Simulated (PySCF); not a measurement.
Isomers of C5H4O3.

All values: PBE0/pcSseg-1 (PySCF) at GFN2-xTB geometries, gas phase, one conformer each.

(1) Rank by the highest IAO charge on any atom, lowest value first.
A. `[CH2:1]=[CH:2][C:3](=[O:4])[O:5][CH:6]=[C:7]=[O:8]` with C1–C2–C3–O4 0°, C2–C3–O5–C6 180°, C3–O5–C6–C7 180°
B. `[O:1]=[CH:2][C@@H:3]1[CH:4]=[CH:5][O:6][C:7]1=[O:8]` with O1–C2–C3–C4 -5°
C. `[O:1]=[CH:2][C:3]1=[CH:4][O:5][CH:6]=[CH:7][O:8]1` with O1–C2–C3–C4 0°
D. `[O:1]=[CH:2][O:3][C:4]1=[CH:5][C:6](=[O:7])[CH2:8]1` with O1–C2–O3–C4 0°, C2–O3–C4–C5 0°

(2) Rank by HOMO–LUMO gap, lowest first.
A. `[O:1]=[C:2]([OH:3])[c:4]1[cH:5][cH:6][cH:7][o:8]1` with O1–C2–O3–H 0°, O1–C2–C4–C5 0°
B. `[O:1]=[CH:2][C:3]1=[CH:4][O:5][CH:6]=[CH:7][O:8]1` with O1–C2–C3–C4 0°
C. `[CH2:1]=[CH:2][C:3](=[O:4])[O:5][CH:6]=[C:7]=[O:8]` with C1–C2–C3–O4 0°, C2–C3–O5–C6 180°, C3–O5–C6–C7 180°
D. `[O:1]=[CH:2][C@@H:3]1[CH:4]=[CH:5][O:6][C:7]1=[O:8]` with O1–C2–C3–C4 -5°
E. `[O:1]=[CH:2][O:3][C:4]1=[CH:5][C:6](=[O:7])[CH2:8]1` with O1–C2–O3–C4 0°, C2–O3–C4–C5 0°

(3) Rank by HOMO energy, lowest first.
A. `[O:1]=[CH:2][C@@H:3]1[CH:4]=[CH:5][O:6][C:7]1=[O:8]` with O1–C2–C3–C4 -5°
B. `[O:1]=[CH:2][O:3][C:4]1=[CH:5][C:6](=[O:7])[CH2:8]1` with O1–C2–O3–C4 0°, C2–O3–C4–C5 0°
C. `[O:1]=[C:2]([OH:3])[c:4]1[cH:5][cH:6][cH:7][o:8]1` with O1–C2–O3–H 0°, O1–C2–C4–C5 0°
D. `[O:1]=[CH:2][C:3]1=[CH:4][O:5][CH:6]=[CH:7][O:8]1` with O1–C2–C3–C4 0°
E. `[CH2:1]=[CH:2][C:3](=[O:4])[O:5][CH:6]=[C:7]=[O:8]` with C1–C2–C3–O4 0°, C2–C3–O5–C6 180°, C3–O5–C6–C7 180°

## Answers

(1) C (+0.237 e), D (+0.408 e), A (+0.510 e), B (+0.528 e).

(2) B (4.16 eV), C (4.98 eV), E (5.65 eV), A (5.88 eV), D (6.28 eV).

(3) A (-7.66 eV), B (-7.45 eV), C (-7.22 eV), E (-6.89 eV), D (-6.17 eV).

All values together:

| SMILES | μ (D) | HOMO (eV) | LUMO (eV) | lowest IAO charge (e) | highest IAO charge (e) | lowest Hirshfeld charge (e) | highest Hirshfeld charge (e) |
| --- | --- | --- | --- | --- | --- | --- | --- |
| O=CC1=COC=CO1 | 3.45 | -6.17 | -2.01 | -0.409 (O) | +0.237 (C) | -0.234 (O) | +0.107 (C) |
| O=C(O)c1ccoc1 | 2.01 | -7.19 | -0.98 | -0.485 (O) | +0.528 (C) | -0.283 (O) | +0.201 (C) |
| O=C(O)c1ccco1 | 2.13 | -7.22 | -1.34 | -0.476 (O) | +0.515 (C) | -0.281 (O) | +0.191 (C/H) |
| C=CC(=O)OC=C=O | 2.02 | -6.89 | -1.91 | -0.461 (O) | +0.510 (C) | -0.246 (O) | +0.204 (C) |
| O=C[C@@H]1C=COC1=O | 3.07 | -7.66 | -1.37 | -0.414 (O) | +0.528 (C) | -0.247 (O) | +0.217 (C) |
| O=COC1=CC(=O)C1 | 4.10 | -7.45 | -1.80 | -0.398 (O) | +0.408 (C) | -0.243 (O) | +0.196 (C) |

Conformers: `[O:1]=[CH:2][C:3]1=[CH:4][O:5][CH:6]=[CH:7][O:8]1` with O1–C2–C3–C4 0°; `[O:1]=[C:2]([OH:3])[c:4]1[cH:5][cH:6][o:7][cH:8]1` with O1–C2–O3–H 0°, O1–C2–C4–C5 180°; `[O:1]=[C:2]([OH:3])[c:4]1[cH:5][cH:6][cH:7][o:8]1` with O1–C2–O3–H 0°, O1–C2–C4–C5 0°; `[CH2:1]=[CH:2][C:3](=[O:4])[O:5][CH:6]=[C:7]=[O:8]` with C1–C2–C3–O4 0°, C2–C3–O5–C6 180°, C3–O5–C6–C7 180°; `[O:1]=[CH:2][C@@H:3]1[CH:4]=[CH:5][O:6][C:7]1=[O:8]` with O1–C2–C3–C4 -5°; `[O:1]=[CH:2][O:3][C:4]1=[CH:5][C:6](=[O:7])[CH2:8]1` with O1–C2–O3–C4 0°, C2–O3–C4–C5 0°.

Timing: 6 timed runs behind this (PBE0/pcSseg-1 NMR shielding; inputs of 12 atoms) took 14 to 55 s of wall time each (median 26 s), on one thread of various AMD EPYC, Arm Neoverse and Intel Xeon processors (where recorded). Some hosts were shared, so the times are rough.
